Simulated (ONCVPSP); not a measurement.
## Building the ONCV potential for zinc (Zn) (revPBE, scalar-relativistic).

The input file (ONCVPSP 4.0.1):

```
# ATOM AND REFERENCE CONFIGURATION
# atsym  z   nc   nv     iexc    psfile
  Zn 30.00    3    4  -102130      upf
#
#   n    l    f
    1    0    2.00
    2    0    2.00
    2    1    6.00
    3    0    2.00
    3    1    6.00
    3    2   10.00
    4    0    2.00
#
# PSEUDOPOTENTIAL AND OPTIMIZATION
# lmax
    2
#
#   l,   rc,      ep,       ncon, nbas, qcut
    0    1.15    0.00    4    7   13.80
    1    0.80    0.00    4    8   14.90
    2    0.95    0.00    3    7   16.40
#
# LOCAL POTENTIAL
# lloc, lpopt,  rc(5),   dvloc0
    4    4    0.70    3.00
#
# VANDERBILT-KLEINMAN-BYLANDER PROJECTORs
# l, nproj, debl
    0    3    3.50
    1    2    2.70
    2    3    1.60
#
# MODEL CORE CHARGE
# icmod, fcfact, rcfact
    1    0.60    0.00
#
# LOG DERIVATIVE ANALYSIS
# epsh1, epsh2, depsh
   -6.00    5.00    0.04
#
# OUTPUT GRID
# rlmax, drl
    6.00    0.01
#
# TEST CONFIGURATIONS
# ncnf
    4
# nvcnf
#   n    l    f
    4
    3    0    2.00
    3    1    6.00
    3    2   10.00
    4    0    1.00
#
    4
    3    0    2.00
    3    1    6.00
    3    2   10.00
    4    0    0.00
#
    4
    3    0    2.00
    3    1    6.00
    3    2    9.00
    4    0    0.00
#
    4
    3    0    2.00
    3    1    6.00
    3    2    8.00
    4    0    0.00
#
```

Command:

```bash
oncvpsp.x < Zn.dat > Zn.out
```

The program printed (shortened: citation, most of the input echo, consistency checks and plot data are left out):

```
ONCVPSP  (Optimized Norm-Conservinng Vanderbilt PSeudopotential)
scalar-relativistic version 4.0.1

#   n    l    f        energy (Ha)
    1    0    2.00    -3.5009011E+02
    2    0    2.00    -4.2571681E+01
    2    1    6.00    -3.6893284E+01
    3    0    2.00    -4.7506859E+00
    3    1    6.00    -3.0643575E+00
    3    2   10.00    -3.7033469E-01
    4    0    2.00    -2.1674268E-01

Reference configufation results
  iterations    29
  all-electron total energy (Ha)   -1.79617194D+03

Begin loop to  construct optimized pseudo wave functions
and semi-local pseudopoentials for all angular momenta

   Wellstate for l =  0  n =  6
     eigenvalue =   3.2833
     asymptotic potential =   3.7833
     half-point radius =  3.1403

Calculating optimized projector #   1

 for l=   0

    Fraction of norm inside rc  0.949348
    Optimizing pswf for qcut=  13.80 a_B^-1,  ecut=  95.27 Ha
    Residual kinetic energy error=  5.02D-08 Ha

    Energy error per electron        Cutoff
         Ha          eV             Ha
         0.01000     0.27211       42.72
         0.00100     0.02721       56.64
         0.00010     0.00272       67.74
         0.00001     0.00027       77.44

Calculating optimized projector #   2

 for l=   0

    Fraction of norm inside rc  0.036437
    Optimizing pswf for qcut=  13.80 a_B^-1,  ecut=  95.27 Ha
    Residual kinetic energy error=  9.04D-09 Ha

    Energy error per electron        Cutoff
         Ha          eV             Ha
         0.01000     0.27211       25.07
         0.00100     0.02721       45.57
         0.00010     0.00272       60.08
         0.00001     0.00027       71.55

Calculating optimized projector #   3

 for l=   0

    Fraction of norm inside rc  0.049800
    Optimizing pswf for qcut=  13.80 a_B^-1,  ecut=  95.27 Ha
    Residual kinetic energy error=  3.56D-08 Ha

    Energy error per electron        Cutoff
         Ha          eV             Ha
         0.01000     0.27211       33.22
         0.00100     0.02721       51.62
         0.00010     0.00272       65.48
         0.00001     0.00027       76.55

WARNING wellstate: negative energy specified for n= 4 l=  1
WARNING scattering state with energy  0.25000000
WARNING will be used for the first projector

   Wellstate for l =  1  n =  4
     eigenvalue =   0.2500
     asymptotic potential =   0.7500
     half-point radius =  3.2057

Calculating optimized projector #   1

 for l=   1

    Fraction of norm inside rc  0.670189
    Optimizing pswf for qcut=  14.91 a_B^-1,  ecut= 111.18 Ha
    Residual kinetic energy error=  1.41D-05 Ha

    Energy error per electron        Cutoff
         Ha          eV             Ha
         0.01000     0.27211       37.29
         0.00100     0.02721       74.21
         0.00010     0.00272       95.89
         0.00001     0.00027      130.52

Calculating optimized projector #   2

 for l=   1

    Fraction of norm inside rc  0.034118
    Optimizing pswf for qcut=  14.91 a_B^-1,  ecut= 111.18 Ha
    Residual kinetic energy error=  1.83D-06 Ha

    Energy error per electron        Cutoff
         Ha          eV             Ha
         0.01000     0.27211       27.78
         0.00100     0.02721       38.56
         0.00010     0.00272       77.08
         0.00001     0.00027       98.63

   Wellstate for l =  2  n =  4
     eigenvalue =   1.2297
     asymptotic potential =   1.7297
     half-point radius =  2.6591

   Wellstate for l =  2  n =  5
     eigenvalue =   2.8297
     asymptotic potential =   3.3297
     half-point radius =  2.8907

Calculating optimized projector #   1

 for l=   2

    Fraction of norm inside rc  0.640168
    Optimizing pswf for qcut=  16.41 a_B^-1,  ecut= 134.61 Ha
    Residual kinetic energy error=  2.47D-06 Ha

    Energy error per electron        Cutoff
         Ha          eV             Ha
         0.01000     0.27211       87.23
         0.00100     0.02721      103.70
         0.00010     0.00272      116.06
         0.00001     0.00027      126.63

Calculating optimized projector #   2

 for l=   2

    Fraction of norm inside rc  0.093445
    Optimizing pswf for qcut=  16.41 a_B^-1,  ecut= 134.61 Ha
    Residual kinetic energy error=  8.63D-07 Ha

    Energy error per electron        Cutoff
         Ha          eV             Ha
         0.01000     0.27211       78.61
         0.00100     0.02721       97.61
         0.00010     0.00272      112.41
         0.00001     0.00027      124.11

Calculating optimized projector #   3

 for l=   2

    Fraction of norm inside rc  0.053996
    Optimizing pswf for qcut=  16.41 a_B^-1,  ecut= 134.61 Ha
    Residual kinetic energy error=  1.76D-06 Ha

    Energy error per electron        Cutoff
         Ha          eV             Ha
         0.01000     0.27211       79.74
         0.00100     0.02721       99.86
         0.00010     0.00272      114.83
         0.00001     0.00027      126.84

Construct Vanderbilt / Kleinmman-Bylander projectors

B matrix Hermiticity error, ll=   0
   1   2    5.5279E-04
   1   3    1.0135E-03
   2   3   -1.2702E-04

  Orthonormal projector coefficients  2.4986E+01  5.6546E+00  8.0298E-01

B matrix Hermiticity error, ll=   1
   1   2    4.5750E-04

  Orthonormal projector coefficients  4.7169E+00  5.9523E-01

B matrix Hermiticity error, ll=   2
   1   2    2.4484E-04
   1   3   -4.0843E-04
   2   3    9.5609E-05

  Orthonormal projector coefficients -2.4343E+01 -9.5680E+00 -1.7231E+00

Model core correction analysis
  based on d2Exc/dn_idn_j

d2excae - all-electron derivatives

   -4.409969D-02   -4.071178D-02   -2.900917D-02   -1.144077D-03
   -4.081599D-02   -3.903245D-02   -2.816372D-02   -1.003886D-03
   -2.947614D-02   -2.858363D-02   -2.402113D-02   -6.819230D-04
   -1.490949D-03   -1.413638D-03   -1.120433D-03   -6.331902D-05

d2excps - pseudofunction derivatives with no core correction

   -4.732460D-02   -4.131706D-02   -3.187586D-02   -1.433223D-03
   -4.142160D-02   -3.934473D-02   -3.110238D-02   -1.054721D-03
   -3.234286D-02   -3.152205D-02   -2.555287D-02   -7.860553D-04
   -1.779811D-03   -1.464401D-03   -1.224537D-03   -8.150699D-05

rms 2nd derivative error    1.722592E-03

Polynomial model core charge

d2excps - pseudofunction derivatives with core correction

   -3.993851D-02   -3.870641D-02   -3.078577D-02   -9.886107D-04
   -3.881040D-02   -3.806025D-02   -3.044337D-02   -8.910781D-04
   -3.125231D-02   -3.086303D-02   -2.514510D-02   -7.149329D-04
   -1.335366D-03   -1.300747D-03   -1.153406D-03   -5.516570D-05

rms 2nd derivative error    1.664846E-03

Pseudoatom total energy -225.773919

Diagnostic tests using Vanderbilt-Kleinman-Bylander pseudopotentials
  1 or more projectors used as specified by nproj input data

   l    rcore       rmatch      e in        delta e   norm test  slope test

   0   1.1531527   1.1881649  -4.7506859   0.0000147   1.0002670   1.0002486
   0   1.1531527   1.1881649  -0.2167427   0.0000085   1.0000626   1.0000454
   0   1.1531527   1.1881649   3.2832573   0.0002063   1.0003912   1.0003912

   1   0.8005897   0.8248974  -3.0643575  -0.0000203   1.0002297   1.0003210
   1   0.8005897   0.8248974   0.2500000   0.0002202   1.0005220   1.0005220

   2   0.9522510   0.9811634  -0.3703347  -0.0000487   1.0001594   1.0001202
   2   0.9522510   0.9811634   1.2296653  -0.0000256   1.0003605   1.0003605
   2   0.9522510   0.9811634   2.8296653   0.0000033   1.0004627   1.0004627

 Testing for bound ghosts
   n   l    E NL Schr. Eq   E Basis Diag.   E Cutoff

   1   0       -4.750671       -4.750667    198.65
   2   0       -0.216734       -0.018569    198.65

   2   1       -3.064378       -3.061488    471.69

   3   2       -0.370383       -0.351796    379.65

 Testing for highly-localized positive-energy ghosts
       l    <radius>/rc     E Basis Diag.   E Cutoff

Test configuration 0

   n   l     f        eae           eps        diff
   1   0  2.0000 -350.09010941
   2   0  2.0000  -42.57168125
   2   1  6.0000  -36.89328372
   3   0  2.0000   -4.75068589   -4.75067118    1.47D-05
   3   1  6.0000   -3.06435746   -3.06437773   -2.03D-05
   3   2 10.0000   -0.37033469   -0.37038342   -4.87D-05
   4   0  2.0000   -0.21674268   -0.21673419    8.49D-06

    Total energies and differences
      AE_ref= -1.79617194D+03  AE_tst= -1.79617194D+03  dif=  0.00D+00
      PS_ref= -2.25773919D+02  PS_tst= -2.25773919D+02  dif= -2.56D-13
      PSP excitation error=  2.56D-13

Test configuration 1

   n   l     f        eae           eps        diff
   1   0  2.0000 -350.44568540
   2   0  2.0000  -42.91970341
   2   1  6.0000  -37.24192521
   3   0  2.0000   -5.10471608   -5.10450063    2.15D-04
   3   1  6.0000   -3.41897320   -3.41880902    1.64D-04
   3   2 10.0000   -0.72269479   -0.72281370   -1.19D-04
   4   0  1.0000   -0.50891184   -0.50886369    4.81D-05

    Total energies and differences
      AE_ref= -1.79617194D+03  AE_tst= -1.79581267D+03  dif=  3.59D-01
      PS_ref= -2.25773919D+02  PS_tst= -2.25414306D+02  dif=  3.60D-01
      PSP excitation error= -3.40D-04

Test configuration 2

   n   l     f        eae           eps        diff
   1   0  2.0000 -350.86055658
   2   0  2.0000  -43.32302188
   2   1  6.0000  -37.64617978
   3   0  2.0000   -5.51563265   -5.51516149    4.71D-04
   3   1  6.0000   -3.83030908   -3.82987449    4.35D-04
   3   2 10.0000   -1.12922516   -1.12951673   -2.92D-04

    Total energies and differences
      AE_ref= -1.79617194D+03  AE_tst= -1.79514146D+03  dif=  1.03D+00
      PS_ref= -2.25773919D+02  PS_tst= -2.24743448D+02  dif=  1.03D+00
      PSP excitation error=  1.04D-05

Test configuration 3

psatom: WARNING lschvkbb convergence error n,l,iter=   3   2  42
ea(ii),et,emin,emax -1.459461E+00 -1.492381E+00 -1.492381E+00 -1.492347E+00
run_config: WARNING for fully non-local PS atom, stg. 1
 WARNING no output for configuration 4

Test configuration 4

   n   l     f        eae           eps        diff
   1   0  2.0000 -352.56994056
   2   0  2.0000  -45.07748154
   2   1  6.0000  -39.39675659
   3   0  2.0000   -7.15864510   -7.16205288   -3.41D-03
   3   1  6.0000   -5.45578829   -5.45691826   -1.13D-03
   3   2  8.0000   -2.69161525   -2.68968342    1.93D-03

    Total energies and differences
      AE_ref= -1.79617194D+03  AE_tst= -1.79138891D+03  dif=  4.78D+00
      PS_ref= -2.25773919D+02  PS_tst= -2.20991164D+02  dif=  4.78D+00
      PSP excitation error=  2.80D-04
```

The run took about 4.5 s on one core of a shared server CPU.
